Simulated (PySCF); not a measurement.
Species: C₉H₁₀N₂.
Bonds: C1–C2, C2–N3, N3–N4 (aromatic), N4–C5 (aromatic), C5–C6 (aromatic), C6–C7 (aromatic), C7–C8 (aromatic), C8–C9 (aromatic), C9–C10 (aromatic), C10–C11 (aromatic), N3–C11 (aromatic), C6–C11 (aromatic). Hydrogens: H12, H13, H14 on C1; H15, H16 on C2; H17 on C5; H18 on C7; H19 on C8; H20 on C9; H21 on C10.

The same species was optimised twice, with GFN2-xTB and with PBE0-D3(BJ)/def2-SVP (PySCF), and the same property calculations (PySCF, gas phase) were run on both structures.

```json
{"coordinate": "C8–C9 (Å)", "GFN2-xTB": "1.403", "PBE0-D3(BJ)/def2-SVP": "1.413", "change": "+0.010"}
{"coordinate": "C7–C8 (Å)", "GFN2-xTB": "1.373", "PBE0-D3(BJ)/def2-SVP": "1.384", "change": "+0.011"}
{"coordinate": "C10–C11 (Å)", "GFN2-xTB": "1.394", "PBE0-D3(BJ)/def2-SVP": "1.404", "change": "+0.010"}
{"coordinate": "C9–C10 (Å)", "GFN2-xTB": "1.375", "PBE0-D3(BJ)/def2-SVP": "1.384", "change": "+0.009"}
{"coordinate": "C5–C6 (Å)", "GFN2-xTB": "1.417", "PBE0-D3(BJ)/def2-SVP": "1.427", "change": "+0.010"}
{"coordinate": "C6–C7 (Å)", "GFN2-xTB": "1.397", "PBE0-D3(BJ)/def2-SVP": "1.406", "change": "+0.009"}
{"coordinate": "C1–C2 (Å)", "GFN2-xTB": "1.528", "PBE0-D3(BJ)/def2-SVP": "1.519", "change": "-0.009"}
{"coordinate": "N4–C5 (Å)", "GFN2-xTB": "1.309", "PBE0-D3(BJ)/def2-SVP": "1.316", "change": "+0.007"}
{"coordinate": "C2–N3 (Å)", "GFN2-xTB": "1.436", "PBE0-D3(BJ)/def2-SVP": "1.443", "change": "+0.007"}
{"coordinate": "N3–C11 (Å)", "GFN2-xTB": "1.358", "PBE0-D3(BJ)/def2-SVP": "1.364", "change": "+0.006"}
{"coordinate": "C6–C11 (Å)", "GFN2-xTB": "1.418", "PBE0-D3(BJ)/def2-SVP": "1.417", "change": "-0.001"}
{"coordinate": "N3–N4 (Å)", "GFN2-xTB": "1.339", "PBE0-D3(BJ)/def2-SVP": "1.340", "change": "+0.001"}
{"coordinate": "C1–C2–N3 (°)", "GFN2-xTB": "111.7", "PBE0-D3(BJ)/def2-SVP": "113.0", "change": "+1.3"}
{"coordinate": "N4–N3–C11 (°)", "GFN2-xTB": "111.2", "PBE0-D3(BJ)/def2-SVP": "111.9", "change": "+0.7"}
{"coordinate": "N3–N4–C5 (°)", "GFN2-xTB": "107.9", "PBE0-D3(BJ)/def2-SVP": "107.3", "change": "-0.6"}
{"coordinate": "C6–C11–C10 (°)", "GFN2-xTB": "121.6", "PBE0-D3(BJ)/def2-SVP": "122.1", "change": "+0.5"}
{"coordinate": "C2–N3–C11 (°)", "GFN2-xTB": "128.2", "PBE0-D3(BJ)/def2-SVP": "127.7", "change": "-0.5"}
{"coordinate": "C2–N3–N4 (°)", "GFN2-xTB": "120.5", "PBE0-D3(BJ)/def2-SVP": "120.1", "change": "-0.4"}
{"coordinate": "C7–C8–C9 (°)", "GFN2-xTB": "121.5", "PBE0-D3(BJ)/def2-SVP": "121.2", "change": "-0.3"}
{"coordinate": "C6–C7–C8 (°)", "GFN2-xTB": "118.0", "PBE0-D3(BJ)/def2-SVP": "118.4", "change": "+0.4"}
{"coordinate": "C1–C2–N3–N4 (°)", "GFN2-xTB": "-94", "PBE0-D3(BJ)/def2-SVP": "-90", "change": "+4"}
```

Rotational constants: A = 2161, B = 958.4, C = 705.0 MHz (GFN2-xTB) against A = 2147, B = 947.8, C = 699.1 MHz (PBE0-D3(BJ)/def2-SVP). Point groups within 0.08 Å: C1 and C1.

On the GFN2-xTB structure: HOMO (eV) -6.32 [PBE0/pcSseg-1]; LUMO (eV) -0.81 [PBE0/pcSseg-1]; dipole (D) 1.73 [PBE0/pcSseg-1]; GIAO shielding of C1 (ppm) 169.3 [PBE0/pcSseg-1]; GIAO shielding of C2 (ppm) 139.9 [PBE0/pcSseg-1]; GIAO shielding of N3 (ppm) 53.2 [PBE0/pcSseg-1]; GIAO shielding of N4 (ppm) -94.2 [PBE0/pcSseg-1]; GIAO shielding of C5 (ppm) 51.1 [PBE0/pcSseg-1]; GIAO shielding of C6 (ppm) 55.8 [PBE0/pcSseg-1]; GIAO shielding of C7 (ppm) 60.4 [PBE0/pcSseg-1]; GIAO shielding of C8 (ppm) 61.9 [PBE0/pcSseg-1].

**Question.** What do these properties become on the PBE0-D3(BJ)/def2-SVP structure?

**Answer.** 
```csv
property,level,on GFN2-xTB,on PBE0-D3(BJ)/def2-SVP,change
HOMO (eV),PBE0/pcSseg-1,-6.32,-6.31,+0.01
LUMO (eV),PBE0/pcSseg-1,-0.81,-0.87,-0.06
dipole (D),PBE0/pcSseg-1,1.73,1.75,+0.02
"energy, GFN2-xTB geometry as zero (kcal/mol)",PBE0/pcSseg-1,0.0,-0.5,-0.5
GIAO shielding of C1 (ppm),PBE0/pcSseg-1,169.3,168.0,-1.3
GIAO shielding of C2 (ppm),PBE0/pcSseg-1,139.9,139.0,-0.9
GIAO shielding of N3 (ppm),PBE0/pcSseg-1,53.2,51.0,-2.2
GIAO shielding of N4 (ppm),PBE0/pcSseg-1,-94.2,-94.7,-0.5
GIAO shielding of C5 (ppm),PBE0/pcSseg-1,51.1,48.6,-2.5
GIAO shielding of C6 (ppm),PBE0/pcSseg-1,55.8,55.0,-0.8
GIAO shielding of C7 (ppm),PBE0/pcSseg-1,60.4,57.6,-2.8
GIAO shielding of C8 (ppm),PBE0/pcSseg-1,61.9,59.0,-2.9
```

The heavy atoms differ by 0.019 Å rms after alignment. Among bonds between heavy atoms C5–C6, C7–C8, C8–C9 and C10–C11 change most and about equally (+0.010 to +0.011 Å). Changes are differences of the printed values. Neither structure is proved a minimum here.

The values belong to the conformer `[CH3:1][CH2:2][n:3]1[n:4][cH:5][c:6]2[cH:7][cH:8][cH:9][cH:10][c:11]12`: C1–C2–N3–N4 -90°.

Wall-clock times with 21 atoms in the input: PBE0/pcSseg-1 NMR shielding (2 runs), 33 to 56 s each on 1 to 2 threads; PBE0-D3(BJ)/def2-SVP geometry optimisation, 2.2 min on 2 threads. They ran on Intel Xeon Platinum 8488C (where recorded). This isn't a like-for-like benchmark. Some hosts were shared with other jobs.
